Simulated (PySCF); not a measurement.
**Stretching AtSe**

Set-up: PySCF, scalar-relativistic core potentials, basis sets At cc-pVDZ-PP with ECP60, Se cc-pVDZ-PP with ECP10. Energies in eV from At + Se in their ground configurations at the same level. State: ²Π (doublet), unpaired electrons π ↑.

```
R (Å)    PBE0  BHandHLYP  r²SCAN
2.211  -0.763     -0.278  -0.787
2.314  -1.487     -1.025  -1.526
2.417  -1.865     -1.425  -1.920
2.494  -1.991     -1.566  -2.056
2.571  -2.020     -1.609  -2.094
2.648  -1.979     -1.580  -2.062
2.751  -1.847     -1.463  -1.941
2.880  -1.608     -1.240  -1.714
3.034  -1.272     -0.927  -1.389
3.240  -0.833     -0.575  -0.951
```

Problem. Put a parabola through the three lowest points of the PBE0 curve and estimate Re, k and ωe (reduced mass 57.89 u; 1 eV/Å² = 0.16022 mdyn/Å; ωe = 1302.8·√(k/μ) cm⁻¹).

Solution. Through R = 2.494, 2.571, 2.648 Å the second-order coefficient is 5.90 eV/Å², so Re ≈ 2.564 Å, k ≈ 1.89 mdyn/Å and ωe ≈ 235 cm⁻¹. A polynomial fit of higher order to the unrounded PBE0 energies gives Re = 2.560 Å, k = 1.98 mdyn/Å, ωe = 241 cm⁻¹; anharmonicity and rounding make the difference.

The higher-order fit for each curve: PBE0: Re = 2.560 Å, ωe = 241 cm⁻¹, De = 2.02 eV; BHandHLYP: Re = 2.574 Å, ωe = 236 cm⁻¹, De = 1.61 eV; r²SCAN: Re = 2.570 Å, ωe = 237 cm⁻¹, De = 2.09 eV.

⟨S²⟩ of the unrestricted solution departs from its pure value on part of the curve, where spin states mix. These are scalar-relativistic numbers at best; spin–orbit coupling would shift them, the dissociation energy most. The state is the lowest determinant that a PBE0 search found; another state may lie lower at other levels.
